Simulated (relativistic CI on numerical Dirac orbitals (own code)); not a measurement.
**Cm³⁴⁺: sensitivity of the levels to the model**

Base calculation: Dirac-Coulomb-Breit CI, KLI orbitals optimised for each configuration, model QED (radiative potential, 1s self-energy scaled to tabulated hydrogen-like ionisation energies), unscaled Slater integrals.

Configuration list (outside the closed core [Kr]): 4d¹⁰4f¹⁴5s², 4d¹⁰4f¹⁴5s5p, 4d¹⁰4f¹⁴5s5d, 4d¹⁰4f¹⁴5s5f, 4d¹⁰4f¹³5s²5p, 4d¹⁰4f¹⁴5p5d, 4d¹⁰4f¹⁴5s5g, 4d¹⁰4f¹³5s²5d, 4d¹⁰4f¹⁴5s6s, 4d¹⁰4f¹⁴5p5g, 4d¹⁰4f¹⁴5d5f, 4d¹⁰4f¹⁴5s6p, 4d¹⁰4f¹³5s²5f, 4d¹⁰4f¹⁴5s6d, 4d¹⁰4f¹³5s²6s, 4d⁹4f¹⁴5s²5p, 4d¹⁰4f¹⁴5p², 4d¹⁰4f¹³5p³, 4d¹⁰4f¹³5p²5d, 4d¹⁰4f¹⁴5d², 4d¹⁰4f¹³5p5d², 4d¹⁰4f¹³5d³, 4d¹⁰4f¹⁴5f², 4d¹⁰4f¹³5p5f², 4d¹⁰4f¹³5d5f², 4d¹⁰4f¹⁴5p5f, 4d¹⁰4f¹³5p²5f, 4d¹⁰4f¹³5p5d5f, 4d¹⁰4f¹⁴5g², 4d¹⁰4f¹³5p5g², 4d¹⁰4f¹³5d5g², 4d¹⁰4f¹⁴5d5g, 4d¹⁰4f¹³5p5d5g, 4d¹⁰4f¹³5d²5g. Double excitations out of closed p, d and f shells are left out; levels of such configurations are missing from the list, as are those of other unlisted configurations, and high levels can miss mixing partners. These lack a partner that the ground configuration has and come out too high: 4d¹⁰4f¹³5s²6s, 4d⁹4f¹⁴5s²5p, 4d¹⁰4f¹³5s²5f.

The lowest level and the first level of each name with at least 55 % of one term (blank where a level has no safe partner in the second run):

| Level | Base (cm⁻¹) | Shift (cm⁻¹) |
| --- | --- | --- |
| 4d¹⁰4f¹⁴5s² ¹S0 | 0 | 0 |
| 4d¹⁰4f¹⁴5s5p ³P°0 | 547236 | +7320 |
| 4d¹⁰4f¹⁴5s5p ³P°1 | 591662 | +7329 |
| 4d¹⁰4f¹⁴5p² ³P0 | 1239862 | +14831 |
| 4d¹⁰4f¹⁴5s5p ³P°2 | 1331561 | +7128 |
| 4d¹⁰4f¹⁴5s5p ¹P°1 | 1424431 | +7175 |
| 4d¹⁰4f¹⁴5p² ³P1 | 1981434 | +14699 |
| 4d¹⁰4f¹⁴5p² ¹D2 | 1991113 | +14506 |
| 4d¹⁰4f¹³5s²5p ³D3 | 2119653 | -2519 |
| 4d¹⁰4f¹³5s²5p ³G3 | 2238921 | -2933 |
| 4d¹⁰4f¹⁴5s5d ³D1 | 2321071 | +8908 |
| 4d¹⁰4f¹⁴5s5d ³D2 | 2341560 | +8909 |
| 4d¹⁰4f¹⁴5s5d ³D3 | 2464706 | +8597 |
| 4d¹⁰4f¹⁴5s5d ¹D2 | 2503014 | +8933 |

At this charge energies of transitions that change n are usually good to better than 1 %, and those within a shell (Δn = 0) to a few per cent.

Problem. One thing was changed in a second run, which moved the levels as shown. Which?
A. configuration mixing switched off
B. QED terms removed
C. Breit term removed
D. valence Slater integrals scaled by 0.9

Solution. B. QED terms removed. QED shifts follow the density of s (and p1/2) electrons at the nucleus, so configurations move by their count of such electrons; where none moves, the smaller shifts of p3/2 electrons and of j = l + 1/2 against j = l − 1/2 set the pattern.

LS names give the leading component of a level, which can be under half, so a name can repeat, a term be missing and a line seem to break the LS rules.

Of two timed runs behind this, the shorter needed 7.1 s of wall time and the longer 8.9 s, on one thread of AMD EPYC 9R45 (Zen 5). The hosts were shared with other jobs.
